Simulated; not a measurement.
The numbers below are computed, except where a source is named.
At L, configuration [Kr]. Code: a radial shooting solver on a logarithmic mesh with Libxc functionals. Model: Dirac Kohn-Sham, PBE, spin-unpolarised, spherical densities, finite nucleus; Fermi nuclear charge, rms radius 5.5391 fm.

Normalised radial functions P(r) = r R(r) (large component), r in bohr:

```
   r/bohr * 3d3/2, o 4p3/2 (the largest magnitude, 2.68, reaches the edge; | marks zero, & curves that meet)
0.0007532                             &
0.0008493                             &
0.0009576                             &
  0.00108                             &
 0.001217                             &
 0.001362                             &
 0.001535                             &
 0.001731                             &
 0.001952                             &
   0.0022                             &
 0.002481                             &
 0.002797                             &
 0.003154                             &
 0.003556                             *o
 0.004009                             *o
 0.004521                             *o
 0.005097                             *o
 0.005701                             *o
 0.006428                             *o
 0.007247                             * o
 0.008171                             * o
 0.009213                             *  o
  0.01039                             *  o
  0.01171                             |*  o
  0.01321                             |*  o
  0.01489                             |*   o
  0.01679                             |*    o
  0.01893                             | *    o
  0.02134                             | *    o
  0.02406                             |  *    o
  0.02691                             |   *    o
  0.03035                             |    *   o
  0.03421                             |     *  o
  0.03858                             |       *o
  0.04349                             |       o *
  0.04904                             |      o    *
  0.05529                             |    o        *
  0.06234                             |  o             *
  0.07029                             o                  *
  0.07925                         o   |                     *
  0.08936                      o      |                       *
   0.1007                   o         |                         *
   0.1136                 o           |                          *
   0.1271                o            |                          *
   0.1433                 o           |                         *
   0.1615                    o        |                       *
   0.1821                         o   |                    *
   0.2053                             | o               *
   0.2315                             |       o     *
    0.261                             |          *  o
   0.2943                             |      *          o
   0.3318                             |    *              o
   0.3741                             |  *                o
   0.4218                             |*               o
   0.4756                             |*           o
    0.532                             *        o
   0.5998                             *     o
   0.6763                             *  o
   0.7625                             *o
   0.8597                             *o
   0.9694                             &
    1.093                             &
```

3d3/2: eigenvalue -5319.1 eV, 0 radial nodes, <r> = 0.147 bohr, 90 % of the charge inside 0.227 bohr. 4p3/2: eigenvalue -2812.8 eV, 2 radial nodes at r = 0.0690, 0.199 bohr, <r> = 0.346 bohr, 90 % of the charge inside 0.494 bohr.

Run time: the calculation behind this took 0.08 s on one thread (processor not recorded).
